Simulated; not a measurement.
Values are calculated unless marked as measured or tabulated.
Og I, 118 electrons, occupied as [Rn] 5f14 6d10 7s2 7p4 6f2 (a chosen configuration; the ground configuration is not known). Code: a radial shooting solver on a logarithmic mesh with Libxc functionals. Model: scalar-relativistic Kohn-Sham, SCAN, spin-unpolarised, spherical densities, finite nucleus; meta-GGA in the generalised Kohn-Sham scheme; Fermi nuclear charge, rms radius 6.14 fm (estimated from 0.836 A^(1/3) + 0.57 fm).

Normalised radial functions P(r) = r R(r), r in bohr:

r	6s
0.003076	0.2239
0.004409	0.1885
0.006319	0.1113
0.009057	-0.0135
0.01298	-0.1694
0.01861	-0.2957
0.02667	-0.2832
0.03823	-0.0417
0.05479	0.3237
0.07853	0.3964
0.1126	-0.1277
0.1613	-0.5912
0.2313	0.0326
0.3315	0.8222
0.4751	-0.0333
0.681	-1.2899
0.9761	-1.0954
1.399	-0.3428
2.005	-0.0399
2.874	-0.0014
4.12	0.0000
5.905	0.0000
8.464	0.0000
12.13	0.0000
17.39	0.0000
24.92	0.0000
35.72	0.0000

6s: eigenvalue -231.46 eV, 5 radial nodes at r = 0.00876, 0.0399, 0.105, 0.229, 0.471 bohr, <r> = 0.805 bohr, 90 % of the charge inside 1.13 bohr.

Empty levels of this run are not shown, since the potential may be unsettled where no density lies.

Cost: the run behind this took 0.26 s on one thread (processor not recorded).
